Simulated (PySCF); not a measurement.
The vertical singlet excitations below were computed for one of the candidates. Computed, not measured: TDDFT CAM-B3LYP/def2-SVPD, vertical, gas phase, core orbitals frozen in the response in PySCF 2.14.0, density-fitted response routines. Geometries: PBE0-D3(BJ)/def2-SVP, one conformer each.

```csv
state,E (eV),f,"main configurations (H = HOMO, L = LUMO)"
S1,8.39,0.012,"H-1→L (53%), H→L (31%)"
S2,8.42,0.0046,"H→L (52%), H-1→L (33%)"
S3,8.58,0.0053,H→L+2 (79%)
S4,8.86,0.0015,H-2→L (81%)
S5,8.98,0.0011,H-2→L+2 (78%)
S6,9.05,0.0013,"H-3→L (66%), H-3→L+1 (12%), H-1→L+1 (10%)"
```

Orbital energies (eV): HOMO-3 -11.05, HOMO-2 -11.01, HOMO-1 -10.55, HOMO -10.40, LUMO 0.94, LUMO+1 1.70, LUMO+2 2.02.

Question: Which structure fits? All have the formula C3H8BFO.
A. `BOC(C)(C)F`
B. `CCB(F)OC`
C. `BO[C@H](C)CF`

Answer: B. Its S1, at 8.39 eV, is the highest among the candidates; the nearest of the others has S1 at 6.32 eV. S1 is HOMO-1→LUMO (53%), HOMO→LUMO (31%). Löwdin shares by element: HOMO carbon 46% or more, boron 16%, hydrogen 10% or more (atoms not listed hold the other 28%); LUMO boron 50%, carbon 16% or more, fluorine 5% (atoms not listed hold the other 29%). At the same level the other candidates give, for their lowest levels:
- `BO[C@H](C)CF`: 6.32 eV (f 0.000); 8.03 eV (f 0.005); 8.19 eV (f 0.171); 8.61 eV (f 0.046); 9.06 eV (f 0.041); HOMO -10.28, LUMO 0.43 eV
- `BOC(C)(C)F`: 6.23 eV (f 0.000); 8.08 eV (f 0.118); 8.59 eV (f 0.029); 8.85 eV (f 0.011); 9.16 eV (f 0.059); HOMO -10.22, LUMO 0.38 eV

Conformer computed: `[CH3:1][CH2:2][B:3]([F:4])[O:5][CH3:6]`: C1–C2–B3–F4 -179°, C2–B3–O5–C6 180°.

Time and hardware: 3 timed runs behind this (TDDFT CAM-B3LYP/def2-SVPD; inputs of 14 atoms) took 64 to 81 s of wall time each, on one thread (processor not recorded).
